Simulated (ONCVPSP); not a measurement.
**Pseudopotential generation for niobium (Nb): ONCV, PBEsol, scalar-relativistic.**

ONCVPSP 4.0.1 was run on this input:

```
# ATOM AND REFERENCE CONFIGURATION
# atsym  z   nc   nv     iexc    psfile
  Nb 41.00    8    2  -116133      upf
#
#   n    l    f
    1    0    2.00
    2    0    2.00
    2    1    6.00
    3    0    2.00
    3    1    6.00
    3    2   10.00
    4    0    2.00
    4    1    6.00
    4    2    4.00
    5    0    1.00
#
# PSEUDOPOTENTIAL AND OPTIMIZATION
# lmax
    2
#
#   l,   rc,      ep,       ncon, nbas, qcut
    0    2.40    0.00    5    9    3.40
    1    2.45    0.47    5    8    3.90
    2    2.60    0.00    4    9    6.30
#
# LOCAL POTENTIAL
# lloc, lpopt,  rc(5),   dvloc0
    4    5    2.05   -1.00
#
# VANDERBILT-KLEINMAN-BYLANDER PROJECTORs
# l, nproj, debl
    0    2    1.30
    1    3    1.40
    2    2    3.00
#
# MODEL CORE CHARGE
# icmod, fcfact, rcfact
    0    0.00    0.00
#
# LOG DERIVATIVE ANALYSIS
# epsh1, epsh2, depsh
   -2.00    5.00    0.02
#
# OUTPUT GRID
# rlmax, drl
    6.00    0.01
#
# TEST CONFIGURATIONS
# ncnf
    4
# nvcnf
#   n    l    f
    2
    4    2    4.00
    5    0    0.00
#
    2
    4    2    3.00
    5    0    0.00
#
    2
    4    2    2.00
    5    0    0.00
#
    2
    4    2    3.00
    5    0    2.00
#
```

Command:

```bash
oncvpsp.x < Nb.dat > Nb.out
```

Resulting log (shortened: citation, most of the input echo, consistency checks and plot data are left out):

```
ONCVPSP  (Optimized Norm-Conservinng Vanderbilt PSeudopotential)
scalar-relativistic version 4.0.1

#   n    l    f        energy (Ha)
    1    0    2.00    -6.9075885E+02
    2    0    2.00    -9.6625714E+01
    2    1    6.00    -8.6296635E+01
    3    0    2.00    -1.6111680E+01
    3    1    6.00    -1.2736075E+01
    3    2   10.00    -7.2135926E+00
    4    0    2.00    -2.1443709E+00
    4    1    6.00    -1.2675705E+00
    4    2    4.00    -1.1229988E-01
    5    0    1.00    -1.4749674E-01

Reference configufation results
  iterations    27
  all-electron total energy (Ha)   -3.81749731D+03

Begin loop to  construct optimized pseudo wave functions
and semi-local pseudopoentials for all angular momenta

   Wellstate for l =  0  n =  6
     eigenvalue =   1.1525
     asymptotic potential =   1.6525
     half-point radius =  3.9132

Calculating optimized projector #   1

 for l=   0

    Fraction of norm inside rc  0.149024
    Optimizing pswf for qcut=   3.40 a_B^-1,  ecut=   5.77 Ha

optimize: ERROR ps0norm > uunorm, code will stop
```

The run stopped because the continuity conditions at rc already need more norm inside rc than the all-electron wave has, so norm conservation cannot be met.

The run took about 0.48 s on one core of a shared server CPU.
